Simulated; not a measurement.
Numerical settings for the protactinium ion Pa2+, [Rn] 5f2 6d1. All-electron calculation, scalar-relativistic Kohn-Sham, SCAN, spin-polarised, spherical densities, finite nucleus; open shells are filled with parallel spins first (spin-orbit coupling, left out, can overturn this in heavy ions); meta-GGA in the generalised Kohn-Sham scheme; Fermi nuclear charge, rms radius 5.6995 fm. Program: a radial shooting solver on a logarithmic mesh with Libxc functionals. The defaults (mesh step 0.008 in ln r, mesh end at 40 bohr or more with all orbitals vanishing there, Anderson mixing 0.5 over 9 steps, residual threshold near 1e-9 with the energy settled to 1e-9 hartree or 1e-11 of itself, here a cap of 84 iterations) give E = -27194.073 hartree and 6d at -14.442 eV in 15 iterations. Run on one thread of a shared host, so times are rough (Intel(R) Xeon(R) Platinum 8559C): 0.34 s of CPU time, 0.34 s wall, 15 iterations on 2299 mesh points. Changes against that run (0 stands for a change within the tolerance of the run):

| setting | iterations | converged | E (mhartree) | e(6d) (meV) | CPU (s) |
|---|---|---|---|---|---|
| mesh step in ln r 0.003 | 19 | yes | +0.032 | 0 | 1.1 |
| mesh step in ln r 0.05 | 12 | yes | -200 | +5.41 | 0.06 |
| mesh step in ln r 0.03 | 13 | yes | -25.5 | +0.906 | 0.1 |
| mesh end (bohr) 3 | 14 | level above zero | +1.77e+03 | +2.17e+04 | 0.31 |
| mesh end (bohr) 2 | 12 | level above zero | +1.84e+04 | +1.18e+05 | 0.28 |
| residual threshold 0.01 | 13 | yes | -0.00165 | +0.0732 | 0.41 |
| residual threshold 1e-16 | 84 | no | 0 | +0.00536 | 0.85 |
| mixing 1 | 14 | yes | 0 | +0.00506 | 0.32 |
| linear mixing, mixing 0.5 | 36 | yes | 0 | +0.00565 | 0.63 |
| linear mixing, mixing 0.8 | 41 | yes | 0 | +0.0149 | 0.89 |
| mixing history 2 | 23 | yes | 0 | +0.00561 | 0.45 |
| iteration cap 5 | 5 | no | +25.4 | +24.5 | 0.15 |

Settled on a wrong energy, with an occupied level pushed above zero by the early mesh end: mesh end (bohr) 3 (+1.77 hartree); mesh end (bohr) 2 (+18.4 hartree). Apart from these: settings that end as converged yet miss the energy by more than 1 mhartree: mesh step in ln r 0.05 (-0.2 hartree); mesh step in ln r 0.03 (-0.0255 hartree). A mesh that ends early acts as a hard wall.
